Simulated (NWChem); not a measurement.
```csv
,SMILES,formula,geometry optimised at
A,[SH][In]([Cl])[Cl],InHSCl2,PBE0/def2-SVP
B,Cl[SiH2]Br,SiH2BrCl,PBE0/def2-SVP
C,[F][La]([Cl])[Cl],LaCl2F,PBE0/def2-SVP
D,[Be]([SH])[OH],BeH2SO,PBE-D3(BJ)/def2-SVP
```

Rank by dipole moment, lowest first, as NWChem gives it at LDA (Slater exchange, VWN5)/def2-SVP; def2 core potentials past Kr. Flexible species stand in one conformer each, which need not be the lowest.

B (1.14 D), A (1.82 D), D (2.15 D), C (2.96 D)
